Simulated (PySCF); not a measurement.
F2GaH4N, neutral, multiplicity 1.

```xyz
8

Ga     0.2612     0.3453     0.0000
H      0.5185     1.8775     0.0000
F      0.5657    -0.6142     1.4642
F      0.5657    -0.6142    -1.4642
N     -1.7821    -0.1124     0.0000
H     -2.4638     0.6467     0.0000
H     -1.9293    -0.6934     0.8287
H     -1.9293    -0.6934    -0.8287
```
Charge 0, spin multiplicity 1.

Coordinates come from a ωB97X-D3(BJ)/def2-SVP optimisation.

Calculation: PySCF with KT2/pcSseg-1. Non-relativistic, no solvent.

Problem. Give the absolute GIAO shielding of each atom: isotropic value and principal components (ppm). (An estimate is asked for; the answer gives what the named calculation found.)

Solution. 
```csv
atom,σ(iso),σ11,σ22,σ33,span
Ga1,1558.1,1359.1,1589.3,1725.8,366.7
H2,26.4,20.4,20.7,38.2,17.8
F3,328.3,254.6,329.7,400.7,146.0
F4,328.3,254.6,329.7,400.7,146.0
N5,224.2,214.2,226.5,231.7,17.5
H6,29.3,23.6,24.6,39.9,16.4
H7,29.2,22.9,26.6,38.0,15.1
H8,29.2,22.9,26.6,38.0,15.1
```
